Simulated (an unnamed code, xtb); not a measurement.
One start, two levels: isotetrasilane (intended: SMILES [SiH3][SiH]([SiH3])[SiH3]), torsions set: Si1-Si2-Si3-H9 = 180 deg, Si1-Si2-Si4-H12 = 0 deg.

```xyz
14

Si    -2.2223    -0.1451     0.0180
Si     0.0120     0.4073     0.3719
Si     1.0186     1.2637    -1.5450
Si     1.2050    -1.3443     1.3291
H     -3.0212     0.9547    -0.5260
H     -2.3262    -1.2459    -0.9438
H     -2.9148    -0.5908     1.2298
H      0.0140     1.5082     1.3668
H      2.4266     1.6211    -1.3536
H      0.3379     2.4887    -1.9731
H      0.9785     0.3495    -2.6888
H      0.3971    -2.5411     1.5756
H      2.3398    -1.7848     0.5125
H      1.7551    -0.9414     2.6261
```
Charge 0, spin multiplicity 1.

With GFN2-xTB as run in xtb the first stationary point (minimum) lies 1.45 kJ/mol below the start; the intended bonds are there.

**Question.** What does PBE0-D3(BJ)/def2-TZVP, restricted in the unnamed code give from the same start?

**Answer.** The same connectivity: the first stationary point (minimum) lies 13.93 kJ/mol below the start; the intended bonds are there; point group C3v.
Distances (Å): Si1–Si2 2.337, Si1–H5 1.488, Si1–H6 1.488, Si1–H7 1.488, Si2–Si3 2.337, Si2–Si4 2.337, Si2–H8 1.492, Si3–H9 1.488, Si3–H10 1.488, Si3–H11 1.488, Si4–H12 1.488, Si4–H13 1.488, Si4–H14 1.488; angles (°): Si2–Si1–H5 110.8, Si2–Si1–H6 109.1, Si2–Si1–H7 110.8, H5–Si1–H6 108.6, H5–Si1–H7 108.8, H6–Si1–H7 108.6, Si1–Si2–Si3 109.6, Si1–Si2–Si4 109.6, Si1–Si2–H8 109.3, Si3–Si2–Si4 109.7, Si3–Si2–H8 109.3, Si4–Si2–H8 109.3, Si2–Si3–H9 110.8, Si2–Si3–H10 110.8 (the first ones only).  Bonds are judged by distance (1.2 times the sum of covalent radii, 1.32 for bridging hydrogen, 1.5 where pieces are held stiffly; atoms across a flat four-ring of two O, N, S or halogen bridges, and doubly bridged s-block atoms, are not joined).
